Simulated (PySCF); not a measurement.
Mapped SMILES: `[O:1]=[CH:2][c:3]1[cH:4][cH:5][c:6]([F:7])[cH:8][cH:9]1`. Hydrogens are named by the atom that carries them.

[PySCF 2.14.0 with density-fitted response routines: structure optimised with GFN2-xTB; shieldings: GIAO PBE0/pcSseg-1; fast rotation and ring inversion assumed for equivalent nuclei; non-relativistic; one conformer; no solvent model]

Scale: $^{13}$C vs TMS (reference shieldings calculated alike).

Do the $^{13}$C shifts follow the atomic charges (in e)? Tabulate both.

## Answers


| atoms | hybridisation | δ (ppm) | σ para (ppm) | Hirshfeld | IAO | Mulliken | ESP-fitted |
| --- | --- | --- | --- | --- | --- | --- | --- |
| C2 | sp2 | 193.6 | -249 | +0.12 | +0.25 | +0.39 | +0.42 |
| C6 | sp2 | 177.0 | -244 | +0.10 | +0.32 | +0.34 | +0.40 |
| C4/C9 | sp2 | 139.4 | -204 | -0.03 | -0.12 | +0.05 | -0.11 |
| C3 | sp2 | 137.2 | -214 | -0.03 | -0.08 | -0.40 | -0.07 |
| C5/C8 | sp2 | 121.9 | -191 | -0.06 | -0.19 | -0.13 | -0.29 |

Correlation coefficients of δ with charge over these carbons: Hirshfeld +0.99, IAO +0.95, Mulliken +0.84, ESP-fitted +0.98; with the paramagnetic shielding -0.98. With so few points these coefficients are fragile. Charge is one influence among several: hybridisation and low-lying excitations act through the paramagnetic term.

Shifts are as computed. Against solution values, carbons near 30 ppm lie about +3 ppm off and those near 130 ppm about +5 ppm. Of 1211 compounds with measured shifts, 218 miss one by over three times the rms of a fit or turn the order of signals round; such compounds aren't used in these exercises.

The PBE0/pcSseg-1 NMR shielding run behind this (14 atoms in its input) took 26 s of wall time on one thread (processor not recorded).
